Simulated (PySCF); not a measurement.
Cu(py)(CN), C6H5CuN2 (singlet state).
Structure used (PBE0-D3(BJ)/def2-SVP), in Å, numbered top down from 1:
```xyz
14
C6H5CuN2 angstrom
Cu     0.0307   -0.0080   -2.4142
N      0.0021    0.0009   -0.4862
C      0.8470    0.7793    0.2065
C      0.8596    0.8124    1.5951
C     -0.0373    0.0084    2.2938
C     -0.9142   -0.7995    1.5743
C     -0.8623   -0.7739    0.1865
H      1.5346    1.3947   -0.3786
H      1.5658    1.4621    2.1146
H     -0.0526    0.0112    3.3861
H     -1.6348   -1.4466    2.0772
H     -1.5328   -1.3927   -0.4146
C      0.0690   -0.0328   -4.2666
N      0.1058   -0.0594   -5.4307
```

Computed at PBE0/pcSseg-1 (pcSseg-2 on Cu) (PySCF, non-relativistic), with Q(63Cu) = −0.22 b, Q(14N) = 0.02044 b: Cu1, 63Cu (I = 3/2): χzz = 64.05 MHz, η = 0.021; N2, 14N (I = 1): χzz = -3.446 MHz, η = 0.202; N14, 14N (I = 1): χzz = -5.080 MHz, η = 0.004.

(1) Find the zero-field quadrupole resonance frequencies of 63Cu at Cu1.

(2) Where would the pure quadrupole (NQR) lines of 14N at N2 fall for the rigid, isolated species?

(3) Where would the pure quadrupole (NQR) lines of 14N at N14 fall for the rigid, isolated species?

## Answers

(1) From ν = (|χ|/2)√(1 + η²/3): ν = 32.03 MHz (copper bonded to C and N).

(2) From ν± = (3/4)|χ|(1 ± η/3) and ν0 = |χ|η/2: ν+ 2.759 MHz, ν− 2.410 MHz, ν0 0.349 MHz (nitrogen bonded to 2 C and Cu).

(3) From ν± = (3/4)|χ|(1 ± η/3) and ν0 = |χ|η/2: ν+ 3.815 MHz, ν− 3.805 MHz, ν0 0.010 MHz (nitrogen bonded to C).

In a crystal, neighbours and librations shift these lines. With so small a basis the couplings can be 20 % off. Field gradients at transition-metal nuclei can change strongly with the functional.

Timing: the PBE0/pcSseg-1 Cu:pcSseg-2 NMR shielding run behind this (14 atoms in its input) took 2.8 min of wall time on one thread of Intel Xeon at 2.5 GHz, with a peak memory of 1.3 GiB. The host was shared, so the time is rough.
